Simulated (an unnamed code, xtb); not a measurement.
One start relaxed at several levels (xtb for GFN2-xTB, else the unnamed code in def2-TZVP with def2 ECPs; the unnamed code runs unrestricted): W(O)2(OH)2, ligands placed rigidly round W1: seesaw.

```xyz
7

W      0.5929    -0.4011     0.0495
O      1.1168     0.7093     1.2183
O      0.0691    -1.5116    -1.1194
O      0.4945     0.9708    -1.2098
H      0.3238     1.8092    -1.6608
O     -0.8905    -0.8086     1.1015
H     -1.7068    -0.7680     1.6206
```
Charge 0, spin multiplicity 3.

Bonds are judged by distance (1.2 times the sum of covalent radii, 1.32 for bridging hydrogen, 1.5 where pieces are held stiffly; atoms across a flat four-ring of two O, N, S or halogen bridges, and doubly bridged s-block atoms, are not joined).

The multiplicity alone is fixed; the levels may sit in different spatial states.

| level | first stationary point | lowering from it (kcal/mol) | final structure | point group | O–W bonds (Å) | O–H bonds (Å) | lowest mode (cm⁻¹) | rough cost (core-s, shared machine) |
|---|---|---|---|---|---|---|---|---|
| GFN2-xTB | minimum | 0.0 | same bonds, four-coordinate with largest angles of 164° and 150° | C2v | 1.771 to 1.839 | 0.967 | 135 | - |
| PBE-D3(BJ) | minimum | 0.0 | same bonds, four-coordinate with largest angles of 136° and 123° | C2 | 1.803 to 1.906 | 0.969 to 0.970 | 91 | 400 |

Spin–orbit coupling is left out, which matters for heavy atoms. The multiplicity was held at 3; other spin states were not compared, and one may lie lower.
GFN2-xTB: Another start of this set ends 5.93 kcal/mol lower at this level (four-coordinate with largest angles of 166° and 166°; that end against this one: sorted bond angles differing by up to 16°; C2).
GFN2-xTB: This xTB method has no spin polarisation; the multiplicity only sets the occupations.
PBE-D3(BJ): Another start of this set ends 7.98 kcal/mol lower at this level (four-coordinate with largest angles of 136° and 136°; that end against this one: sorted bond angles differing by up to 13°; H–O–W–O torsions 18/82/137° against 16/100/133°; C2).
PBE-D3(BJ): At the end point <S²> = 2.01.
